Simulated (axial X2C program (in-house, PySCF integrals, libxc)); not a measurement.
FlO: bond constants with and without spin–orbit coupling

All values were computed with an axial X2C code built on PySCF integrals. Spin-free means the one-electron spin-free X2C Hamiltonian; two-component (2c) means X2C with spin–orbit coupling and atomic mean-field two-electron Coulomb and Gaunt terms, so the difference of the two also holds small scalar two-electron terms. Basis: Fl dyall-cv3z [14s16p11d8f1g], O dyall-av3z [7s6p3d2f] (cores contracted in-house); Gaussian nuclei, density fitting, unrestricted open shells. Masses: Fl 289 u (mass number), O 15.995 u.

State, spin-free: M_S = 0, Λ = 0 (closed shell); electrons by block: σα: 21, σβ: 21, π+α: 12, π+β: 12, π-α: 12, π-β: 12, δ+α: 6, δ+β: 6, δ-α: 6, δ-β: 6, φ+α: 2, φ+β: 2, φ-α: 2, φ-β: 2. Fragments: Fl + O.

State, 2c: Ω = 0 (closed shell); electrons by block: 1/2: 33, -1/2: 33, 3/2: 18, -3/2: 18, 5/2: 8, -5/2: 8, 7/2: 2, -7/2: 2. Fragments: Fl + O.

| Hamiltonian | level | Re (Å) | ωe (cm⁻¹) | Be (cm⁻¹) | αe (cm⁻¹) | De (eV) | D0 (eV) | μ (D) |
| --- | --- | --- | --- | --- | --- | --- | --- | --- |
| spin-free | PBE0 | 2.015 | 711.6 | 0.2739 | 0.00132 | 4.09 | 4.05 | -5.57 |
| spin-free | HF | 1.976 | 780.7 | 0.2849 | 0.00128 | 0.044 | -0.004 | -6.64 |
| spin-free | CCSD | 2.016 | 717.7 | 0.2736 | 0.00129 | 3.90 | 3.85 | n/a |
| spin-free | CCSD(T) | 2.043 | 668.1 | 0.2665 | 0.00135 | n/a | n/a | n/a |
| spin-free | B3LYP | 2.038 | 684.2 | 0.2679 | 0.00132 | 4.32 | 4.28 | -5.59 |
| 2c | PBE0 | 2.037 | 584.4 | 0.2681 | 0.00207 | 0.865 | 0.829 | -4.37 |
| 2c | B3LYP | 2.065 | 556.5 | 0.2608 | 0.00205 | 0.960 | 0.925 | -4.47 |

Correlated methods: 20 electrons correlated (number of frozen shells: Fl 6 s, 5 p, 3 d, 2 f; O 1 s), 248 virtual spin orbitals or spinors in MP2, 108 natural virtuals in coupled cluster.

Dipoles are positive if O is the positive end.

Occupations by symmetry block were frozen at the best pattern of an incomplete PBE0 search. The closed shell is kept restricted, so the energy runs too high when the bond is stretched far. Dissociation energies refer to the lowest single-determinant-based atoms at the same level and basis. De is not given where an atomic determinant may have missed its ground term or J level, or where the truncated virtual space spoils (T). Coupled cluster ran in a truncated set of natural virtual spinors; the MP2 energy of the rest was added. (T) has no such correction and the atoms are truncated less, which lowers De at CCSD(T) by a hundredth of an eV or more. In 2c an atomic determinant is not the ground J level, so De misses part of the atomic spin–orbit lowering. This holds for PBE0, B3LYP. Without a current term, density functionals place determinants with orbital angular momentum somewhat too high. The T1 diagnostic is large, a sign of multireference character.

No reliable constants came from CCSD (2c), CCSD(T) (2c), HF (2c), MP2 (2c), MP2 (spin-free): no minimum in range, unconverged points, a curve that is not smooth, a change of character along it, or the two Hamiltonians disagreeing along it.

Rough cost a point (2c) on 1 thread(s) of a shared host, integrals apart: PBE0 1.1 s, B3LYP 1 s.

The whole task took 13 min on 1 thread of Intel(R) Xeon(R) Processor @ 2.30GHz (shared host).
